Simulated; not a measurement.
A nudged elastic band was laid between two geometries of F3HSi + FH + FH (9 atoms, charge 0, multiplicity 1).

Theory: RKS PBE0-D4/def2-SVP.

* movable images: 7
* climbing image: yes
* spring: 5.0 eV/Å²
* optimiser: quadratic models (default)
* start path: through a guess of the saddle point
* force threshold: 0.05 eV/Å
* iteration limit: 60
* end points: relaxed

Initial state:

```xyz
9
Properties=species:S:1:pos:R:3
Si -0.887 0.837 0.289
H -0.756 0.718 1.736
F -0.849 -0.586 -0.517
F -2.369 1.367 -0.026
F 0.098 1.850 -0.455
H 1.610 -0.765 0.199
F 1.369 -0.124 0.851
H 0.440 -1.524 -1.055
F 1.345 -1.772 -1.022
```

Final state:

```xyz
9
Properties=species:S:1:pos:R:3
Si -1.007 0.498 -0.705
H 0.522 0.112 2.228
F -1.975 0.674 -1.946
F -1.807 0.754 0.637
F 0.216 1.491 -0.829
H 1.323 -1.372 -0.330
F -0.473 -1.013 -0.708
H 1.061 -0.144 1.755
F 2.139 -1.000 -0.102
```

(1) What changes between the two ends?

(2) What energy profile does the band end with?

(3) What is the geometry of the highest image?

The band took 23 iterations and roughly 10 core-minutes.

Answers

(1) Bonds broken: Si1–H2, H6–F7, H8–F9. Bonds formed: Si1–F7, H2–H8, H6–F9. F3HSi + FH + FH becomes F4Si + FH + H2.

(2) The forces met the threshold. The highest image is number 4 of 0 to 8, 114.4 kJ/mol above the first end and 162.0 kJ/mol above the last; the last end lies 47.5 kJ/mol below the first. Neighbouring images differ by up to 1.5 eV, so the band resolves the path poorly. A vibrational analysis at the climbing image gives one clearly imaginary mode, 964i cm⁻¹: a first-order saddle point. The orbitals stay closed-shell, which can raise the energy where a bond breaks towards radicals; this wasn't checked here.

| image | path coordinate (Å) | energy (kJ/mol) | Si1–H2 (Å) | H6–F7 (Å) | H8–F9 (Å) |
| --- | --- | --- | --- | --- | --- |
| 0 | 0.00 | 0.0 | 1.46 | 0.95 | 0.94 |
| 1 | 1.15 | 2.9 | 1.46 | 0.94 | 0.94 |
| 2 | 2.31 | 19.5 | 1.46 | 0.94 | 0.93 |
| 3 | 3.46 | 36.7 | 1.47 | 0.94 | 0.93 |
| 4 | 4.62 | 114.4 | 1.63 | 1.22 | 1.18 |
| 5 | 6.09 | -26.7 | 2.66 | 1.73 | 2.01 |
| 6 | 7.55 | -44.7 | 3.71 | 1.85 | 2.30 |
| 7 | 9.02 | -45.0 | 3.60 | 1.85 | 2.31 |
| 8 | 10.49 | -47.5 | 3.33 | 1.87 | 2.31 |

(3) 
```xyz
9
Properties=species:S:1:pos:R:3
Si -0.517 0.731 -0.112
H -0.420 -0.525 0.918
F -0.970 0.263 -1.575
F -1.951 0.886 0.628
F -0.023 2.246 0.079
H 1.384 -0.872 -0.257
F 1.191 0.312 -0.475
H 0.194 -1.223 0.620
F 1.111 -1.818 0.175
```

Run time: 4.9 min on 2 threads of Arm Neoverse V2 (shared host), peak memory 0.22 GiB.
